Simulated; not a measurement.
A geometry relaxed with B3LYP-D3(BJ)/def2-TZVP run with an electronic-structure code, charge 0, multiplicity 1:

```xyz
9

C     -2.0903     0.1585     0.5429
Si    -0.6535    -0.7357     0.2816
Si     1.2827     0.4135    -0.1372
N      2.6132    -0.4465    -0.3741
H     -2.0947     1.2413     0.5141
H     -3.0510    -0.2968     0.7486
H     -0.6306    -2.2088     0.3182
H      1.1121     1.8948    -0.1494
H      3.5120    -0.0203    -0.5648
```

Write the SMILES and the bond lengths and angles.

`[H]/N=[SiH]/[SiH]=C`
Bond lengths (Å): C1–Si2 1.712, C1–H5 1.083, C1–H6 1.083, Si2–Si3 2.290, Si2–H7 1.474, Si3–N4 1.602, Si3–H8 1.491, N4–H9 1.013. Angles (°): Si2–C1–H5 121.4, Si2–C1–H6 123.6, H5–C1–H6 114.9, C1–Si2–Si3 118.4, C1–Si2–H7 122.1, Si3–Si2–H7 119.5, Si2–Si3–N4 117.4, Si2–Si3–H8 113.8, N4–Si3–H8 128.8, Si3–N4–H9 122.6.
